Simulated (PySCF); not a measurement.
Order these species by their calculated properties.

Each SMILES stands for a single optimised conformer of the isolated species, non-relativistic unless stated; the electronic structure was computed with PySCF and density fitting.

The conformers computed, where there is a choice (atom-mapped SMILES and torsion angles):
- `[CH2:1]=[CH:2][CH2:3][n:4]1[n:5][n:6][cH:7][c:8]1[S:9][CH3:10]`: C1–C2–C3–N4 -118°, C2–C3–N4–N5 -101°, C7–C8–S9–C10 -3°
- `[CH2:1]=[CH:2][CH2:3][Si@H:4]([Cl:5])/[C:6]([F:7])=[CH:8]/[SiH3:9]`: C1–C2–C3–Si4 -107°, C2–C3–Si4–Cl5 -61°, C3–Si4–C6–F7 -63°
- `[CH3:1][S:2][c:3]1[n:4][n:5][c:6]([CH3:7])[cH:8][c:9]1[F:10]`: C1–S2–C3–N4 0°
- `[CH3:1][O:2][c:3]1[n:4][n:5]([CH3:6])[n:7][c:8]1[CH3:9]`: C1–O2–C3–N4 0°
- `[CH3:1][C:2](=[S:3])[O:4][CH2:5][F:6]`: C1–C2–O4–C5 -176°, C2–O4–C5–F6 85°
- `[CH3:1][S:2][c:3]1[cH:4][c:5]([F:6])[n:7][n:8][c:9]1[CH3:10]`: C1–S2–C3–C4 0°
- `[CH3:1]/[CH:2]=[C:3](/[SiH2:4][F:5])[S:6][CH3:7]`: C2–C3–Si4–F5 -3°, C2–C3–S6–C7 -156°
- `[CH3:1][CH2:2][PH:3][c:4]1[cH:5][cH:6][c:7]([F:8])[cH:9][cH:10]1`: C1–C2–P3–C4 -168°, C2–P3–C4–C5 104°
- `[CH3:1][CH2:2][C@H:3]1[CH2:4][S@:5](=[O:6])[CH2:7]1`: C1–C2–C3–C4 179°

The conformers of `[SiH3]O[SiH2][C@@H]1CC[C@H](Cl)C1` aren't listed.

(1) Rank by HOMO energy, lowest first (PBE0/pcSseg-1 at GFN2-xTB geometries).
A. `COC1=NN(C)N=C1C`
B. `CSC1=C(F)C=C(C)N=N1`
C. `CC(=S)OCF`
D. `C=CC[Si@H](Cl)/C(F)=C/[SiH3]`
E. `C=CCn1nncc1SC`

(2) Rank by dipole moment, highest first (PBE0/pcSseg-1 at GFN2-xTB geometries).
A. `c1c(c(C)nnc1F)SC`
B. `C=CC[Si@H](Cl)/C(F)=C/[SiH3]`
C. `COc1nn(C)nc1C`
D. `C/C=C(/[SiH2]F)SC`

(3) By how much do the two ends of that ranking differ?

(4) Rank by smallest rotational constant, highest first (GFN2-xTB).
A. `CC(=S)OCF`
B. `C=CC[Si@H](Cl)/C(F)=C/[SiH3]`
C. `[SiH2](F)/C(=C/C)SC`
D. `COc1nn(C)nc1C`
E. `CCPc1ccc(F)cc1`

(5) Give the two extremes of that set in cm⁻¹.

(6) Rank by HOMO–LUMO gap, highest first (PBE0/pcSseg-1 at GFN2-xTB geometries).
A. `O(CF)C(C)=S`
B. `C1[C@H](C[S@@]1=O)CC`
C. `C/C=C(/[SiH2]F)SC`
D. `[SiH3]O[SiH2][C@@H]1CC[C@H](Cl)C1`
E. `CSc1cc(F)nnc1C`
F. `C=CC[Si@H](Cl)/C(F)=C/[SiH3]`
G. `C=CCN1N=NC=C1SC`

## Answers

(1) D (-7.41 eV), C (-6.84 eV), B (-6.68 eV), E (-6.47 eV), A (-6.37 eV).

(2) A (5.74 D), D (1.58 D), C (1.32 D), B (0.60 D).

(3) By 5.14 D, between `CSc1cc(F)nnc1C` and `C=CC[Si@H](Cl)/C(F)=C/[SiH3]`.

(4) A (1.596 GHz), D (0.933 GHz), C (0.849 GHz), E (0.490 GHz), B (0.382 GHz).

(5) `C=CC[Si@H](Cl)/C(F)=C/[SiH3]`: 0.0127 cm⁻¹; `CC(=S)OCF`: 0.0532 cm⁻¹.

(6) D (8.18 eV), B (6.90 eV), F (6.57 eV), G (6.22 eV), C (5.99 eV), E (5.42 eV), A (5.15 eV).

Time and hardware: 10 timed runs behind this (PBE0/pcSseg-1 NMR shielding; inputs of 11 to 22 atoms) took 13 s to 2.8 min of wall time each (median 82 s), on one thread of various Arm Neoverse and Intel Xeon processors (where recorded). Some hosts were shared, so the times are rough.
